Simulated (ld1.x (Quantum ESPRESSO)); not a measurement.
# PW91 TM dataset for Fr, fully relativistic all-electron reference.

* Element: francium
* Generator: ld1.x (Quantum ESPRESSO) 7.5
* Type: norm-conserving Troullier–Martins (Kleinman–Bylander form)
* Functional: PW91
* Relativity: fully relativistic
* Frozen core: [Xe] 4f14 5d10
* Valence charge: 9
* Reference configuration: 6s2 6p6 7s1 7p0
* Partial waves: 6s (bound): rc 2.90 bohr; 6p (bound): rc 2.60 bohr; 6d channel at 0.5 Ry: rc 2.70 bohr
* Local potential: all-electron potential smoothed inside 2.00 bohr (lloc = -2)
* Core correction: a·sin(br)/r model core inside 1.90 bohr

Open shells are filled in proportion to 2j + 1 (rel_dist='average').

Occupied shells without a wave of their own: 7s. They enter only through the test configuration that unscreens the potential, and ld1.x also counts them in the model core charge.

Poles of the logarithmic derivatives, all-electron (AE) and pseudo (PS). s: poles at -1.9, 3.3 (AE) and -1.9, 1.1, 4.9 (PS) Ry. p1/2: poles at -0.8, 4.4 (AE) and -0.8, 3.5 (PS) Ry. p3/2: poles at -0.3 (AE) and -0.3, 3.6 (PS) Ry. d3/2: poles at 1.5 (AE) and 1.5 (PS) Ry. d5/2: poles at 1.6 (AE) and 1.6 (PS) Ry. Test radius 3.17 bohr.

- Cutoffs needed: 18 Ry and 30 Ry (the cutoffs (Ry, on a coarse ladder) from which the occupation-weighted sum of valence levels, in a spherical-Bessel basis at the reference potential, stays within 10 and 1 mRy of its value at 400 Ry)
- Ghost test: no extra level below or beside the all-electron valence levels (s, p1/2, p3/2, d3/2, d5/2, f tested) (spherical-Bessel basis up to 400 Ry, 20 bohr box)
- Largest excitation error: -641 meV (all-electron minus pseudo) for 6s2 6p6 7s0 7p0, out of 5 test configurations

The potential misses its own reference levels by up to 0.3 eV. ld1.x takes every shell without a wave as core, so the model core holds the 7s electrons as well and exchange and correlation see them twice. This cancels in the reference configuration, but the file is broken for other ones, and its errors say nothing about a proper core correction.

The calculation behind this needed 5.7 s (wall time) on one thread (processor not recorded).
